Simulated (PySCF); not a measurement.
# Checking a proposed structure

A compound C5H7FSi gives the data below (simulated from a calculation) and was assigned the structure `C#C[C@@H]1C[SiH2][C@H]1F`.

13C{1H} NMR (computed): δ 107.8 (CH), 96.0 (CH), 87.3 (C), 33.1 (CH2), 7.8 (CH2).

1H NMR (300 MHz, computed): δ 5.48 (m, 1H), 5.17 (m, 1H), 2.92 (m, 1H), 2.52 (m, 1H), 2.26 (d, 1H), 1.47 (m, 1H), 1.28 (m, 1H).

Theory: geometry: GFN2-xTB, shielding tensors at PBE0/pcSseg-1 (GIAO), in PySCF (in vacuum, one computed conformer, no relativistic terms).

Referencing at the same level of theory: TMS for 1H (σ = 31.72 ppm) and 13C (σ = 186.93 ppm).

(1) Compare with the shifts computed for the proposed structure, pairing carbons in order of shift.

(2) Which isomer fits?

## Answers

(1) Mapped SMILES: `[CH:1]#[C:2][C@@H:3]1[CH2:4][SiH2:5][C@H:6]1[F:7]` (H(Xn): hydrogen on atom n).

| atom | computed for proposal | given list | difference |
| --- | --- | --- | --- |
| C6 | 99.0 | 107.8 | -8.8 |
| C2 | 92.8 | 96.0 | -3.2 |
| C1 | 79.1 | 87.3 | -8.2 |
| C3 | 36.6 | 33.1 | +3.5 |
| C4 | 11.8 | 7.8 | +4.0 |

The rms difference is 6.1 ppm and the largest -8.8 ppm at C6 (sp3 CH bonded to F and Si). The carbon types in order of shift don't match either: CH, C, CH, CH, CH2 for the proposal against CH, CH, C, CH2, CH2 in the data. The proposal doesn't fit.

(2) `C#C[Si@@H]1CC[C@H]1F`.

Carbon types of the structure: 1 × C, 2 × CH, 2 × CH2, leaving 1 H on heteroatoms. δC 107.8: terminal alkyne carbon. δC 96.0: sp3 CH bonded to F and Si; pulled downfield by the heteroatom. δC 87.3: alkyne carbon; the triple bond shields along its axis, which puts it between sp3 and sp2 carbons. δH 5.48: hydrogen on an sp3 CH bonded to F and Si; its carbon carries F, which withdraws density.

Other isomers checked: C#C[C@@H]1C[SiH2][C@@H]1F (rms 9.6 ppm); C#C[C@]1(F)CC[SiH2]1 (rms 9.6 ppm).

The data come from this structure; uniqueness wasn't tested.

Splittings by 19F in the carbon and heteronuclear signals aren't shown, as no couplings were computed. Shifts are as computed. Against solution values, carbons near 30 ppm lie about +3 ppm off and those near 130 ppm about +5 ppm. Of 1211 compounds with measured shifts, 218 miss one by over three times the rms of a fit or turn the order of signals round; such compounds aren't used in these exercises. Multiplicities follow the n + 1 count of equivalent neighbours, as no J values were calculated; m marks all less simple cases, F and P coupling included.

Timing: 4 timed runs behind this (PBE0/pcSseg-1 NMR shielding; inputs of 14 atoms) took 27 to 37 s of wall time each, on one thread of Arm Neoverse N1 or Arm Neoverse V1. The hosts were shared with other jobs, which can slow a run.
